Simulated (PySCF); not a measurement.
Molecule: `Cc1ccc(S)s1`, C$_{5}$H$_{6}$S$_{2}$.

Bonds (- single, = double, # triple, : aromatic): C1-C2, C2:C3, C3:C4, C4:C5, C5-S6, C5:S7, S7:C2. C1 carries H8, H9, H10; C3 carries H11; C4 carries H12; S6 carries H13.

Frames of a GFN2-xTB Langevin trajectory at 200 K; GIAO PBE0/pcSseg-1 shieldings in PySCF 2.14.0 with density-fitted response routines, gas phase, non-relativistic; equivalent atoms averaged within each frame.

Referencing at the same level of theory: $^{13}$C (σref 186.93), $^{1}$H (σref 31.72) vs TMS; $^{33}$S (σref 503.73) against CS2. The references are static minima.

Problem. How do the shifts (ppm) fluctuate along the trajectory?

Solution. 
```
         time (fs)     C2     C5     C3     C4    C1   S7   S6   H11   H12   H13
               250  145.0  138.0  128.9  128.1  16.6  253  -44  6.88  6.18  3.15
               425  151.2  136.5  130.8  142.9  22.7  268  -54  6.82  7.03  4.21
               625  150.2  149.9  138.9  132.8  20.3  246   11  7.03  6.70  4.27
               800  148.2  132.2  130.9  134.7  16.2  255  -10  7.16  6.89  4.36
              1000  148.3  139.2  134.1  125.9  14.7  269  -10  7.07  6.79  3.91
    mean of frames  148.6  139.2  132.7  132.9  18.1  258  -21  6.99  6.72  3.98
standard deviation    2.4    6.6    3.9    6.6   3.3   10   27  0.14  0.32  0.49
```

5 frames give an uncertainty of the mean of about the standard deviation over 2.2 at best, since frames this close in time may not be independent; classical motion lacks zero-point vibration, and the reference would need the same averaging.

Cost: 5 timed runs behind this (PBE0/pcSseg-1 NMR shielding; inputs of 13 atoms) took 17 to 25 s of wall time each (median 18 s), on one thread of Intel Xeon Platinum 8375C. The hosts were shared, so the times are rough.
